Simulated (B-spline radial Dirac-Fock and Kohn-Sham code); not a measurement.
**Total and shell-resolved photoionisation of Sg³⁺**

System: the Sg³⁺ ion, [Rn] 5f14 6d3 (predicted ground configuration).

Model: the independent-particle Dirac-Slater model, thresholds from Dirac-Fock. Program: a B-spline atomic structure program.

Computed thresholds (eV): K 164772.2, L1 32854.6, L2 31822.4, L3 23953.2, M1 8764.1, M2 8287.7, M3 6395.8, M4 5671.6, M5 5330.0, N1 2481.1, N2 2255.5, N3 1724.7, N4 1375.2, N5 1284.6, N6 823.6, N7 798.3, O1 637.9, O2 540.0, O3 397.9, O4 253.9, O5 232.9, O6 66.38, O7 62.77, P1 130.1, P2 96.11, P3 69.46, P4 34.10, P5 32.63.

| photon energy (eV) | total (b) | K (%) | L (%) | M (%) | N (%) | O (%) | P (%) |
| --- | --- | --- | --- | --- | --- | --- | --- |
| 115 | 2.661e+07 | – | – | – | – | 95.0 | 5.0 |
| 128 | 2.499e+07 | – | – | – | – | 96.1 | 3.9 |
| 134 | 2.347e+07 | – | – | – | – | 95.6 | 4.4 |
| 190 | 5.214e+06 | – | – | – | – | 92.2 | 7.8 |
| 371 | 704900 | – | – | – | – | 83.9 | 16.1 |
| 402 | 995800 | – | – | – | – | 89.9 | 10.1 |
| 442 | 1.031e+06 | – | – | – | – | 91.5 | 8.5 |
| 723 | 972000 | – | – | – | – | 95.3 | 4.7 |
| 790 | 893900 | – | – | – | – | 95.5 | 4.5 |
| 831 | 1.205e+06 | – | – | – | 29.6 | 67.3 | 3.1 |
| 1840 | 1.551e+06 | – | – | – | 83.6 | 15.6 | 0.8 |
| 1950 | 1.375e+06 | – | – | – | 83.4 | 15.8 | 0.8 |
| 2250 | 1.012e+06 | – | – | – | 82.8 | 16.3 | 0.9 |
| 2990 | 555300 | – | – | – | 82.4 | 16.6 | 1.0 |
| 3820 | 317100 | – | – | – | 81.6 | 17.2 | 1.2 |
| 6130 | 310700 | – | – | 66.7 | 26.7 | 6.1 | 0.5 |
| 8040 | 181800 | – | – | 70.6 | 23.4 | 5.5 | 0.5 |
| 13000 | 60190 | – | – | 73.1 | 21.1 | 5.3 | 0.6 |
| 22500 | 14970 | – | – | 73.0 | 20.8 | 5.4 | 0.8 |
| 28300 | 18450 | – | 55.0 | 32.8 | 9.4 | 2.5 | 0.4 |
| 28900 | 17440 | – | 54.9 | 32.9 | 9.4 | 2.5 | 0.4 |
| 91000 | 1545 | – | 74.3 | 18.7 | 5.3 | 1.5 | 0.3 |
| 116000 | 819.2 | – | 74.4 | 18.6 | 5.3 | 1.5 | 0.3 |

Run: 14 s of CPU time on 1 thread of Neoverse-N1 (shared host), peak memory 0.51 GiB.
